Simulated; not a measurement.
Results of a calculation; reference values are marked as such.
Ionisation of neutral neptunium, [Rn] 5f4 6d1 7s2, to [Rn] 5f4 6d1 7s1 as the strength of local exchange is varied. Level of theory: non-relativistic Kohn-Sham, Slater X-alpha exchange (alpha = 2/3 is LDA exchange), no correlation, spin-polarised, spherical densities, point nucleus; open shells are filled with parallel spins first (spin-orbit coupling, left out, can overturn this in heavy ions); relativity is left out, which matters for an element this heavy (a radial shooting solver on a logarithmic mesh with Libxc functionals).

| alpha | E(Np) (hartree) | exchange (hartree) | IE (eV) | -e of the level emptied (eV) | <r> of it (bohr) |
|---|---|---|---|---|---|
| 0.662 | -26312.7675 | -419.8606 | 4.288 | 2.493 (7s) | 4.947 |
| 0.667 | -26315.9389 | -423.0833 | 4.305 | 2.511 (7s) | 4.940 |
| 0.891 | -26458.4107 | -568.2438 | 5.115 | 3.382 (7s) | 4.649 |
| 0.976 | -26512.6758 | -623.7285 | 5.445 | 3.744 (7s) | 4.546 |
| 0.989 | -26520.9849 | -632.2338 | 5.497 | 3.801 (7s) | 4.531 |

NIST Atomic Spectra Database: 6.266 eV (measured). The central value is not met in this range of alpha. Relativity is left out here, which matters for elements this heavy. Open shells are spherical and high-spin; term and fine-structure splittings are not resolved.

Cost: 10 timed runs behind this took 0.2 to 0.23 s of wall time each (median 0.21 s), on one thread (processor not recorded).
